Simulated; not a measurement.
# Match the barriers

Saddle point of C3H13FOSi, singlet (C₃H₁₀Si (C[SiH](C)C) + H₂O + HF → C₂H₇FSi (C[SiH](C)F) + CH₄ + H₂O; bonds formed: Si1–F9, C2–H8; bonds broken: Si1–C2, H8–F9), PBE0-D4/def2-TZVP structure:

```
19
angstrom
Si -0.4717 -0.3933 -0.6692
C 1.2860 0.7750 -1.0076
C -1.7378 0.3629 0.4577
C -0.2983 -2.2368 -0.8243
H -0.8598 0.0533 -2.0483
H 0.8476 0.9933 2.0162
O 0.9194 1.9573 2.0926
H 1.1220 0.0907 0.0463
F 0.7529 -0.5806 1.0736
H 2.1945 1.0792 -0.4693
H 0.7220 1.6895 -1.1799
H 1.5871 0.3044 -1.9407
H -1.4146 1.3621 0.7620
H -1.8545 -0.2352 1.3621
H -2.6975 0.4498 -0.0568
H -1.1103 -2.6242 -1.4454
H -0.3105 -2.7210 0.1515
H 0.6435 -2.4929 -1.3175
H 0.6799 2.1668 2.9970
```

Program: an electronic-structure code. Basis: def2-TZVPP, with def2-QZVPP for the basis limit. Cores are frozen in the correlated methods. B3LYP uses VWN-RPA correlation. Extrapolation: Hartree–Fock as exp(−7.88 √X), correlation as X^−2.97. Four methods, as single points on the PBE0-D4 structures, gave these electronic barriers from the start structure: 1.388, 1.529, 1.591, 2.252 eV.

(1) The methods were, in alphabetical order, B3LYP-D4, BLYP-D4, HF, MP2. Which gave which? (Judge from chemistry; the calculation decides.)

T1 diagnostic: at most 0.011.

## Answers

(1) The calculation gives: BLYP-D4 1.388; B3LYP-D4 1.529; MP2 1.591; HF 2.252 eV. For comparison, CCSD(T) at an estimated basis limit (MP2 extrapolated from triple and quadruple zeta, plus CCSD(T) − MP2 in triple zeta) gives 1.617 eV.

For scale, one of the runs: CCSD(T)/def2-TZVPP, 379 basis functions, launched by `dft run in.yaml --threads 4 --pin off --events-out ev --progress --plain --max-ram 46080MiB --backend cuda --devices 0, --max-vram 37GiB`. Time: 18 s of wall clock on 4 CPU threads of an AMD EPYC 7R13 and a share of one NVIDIA H100; the host was shared. Peak host memory: 0.92 GiB.
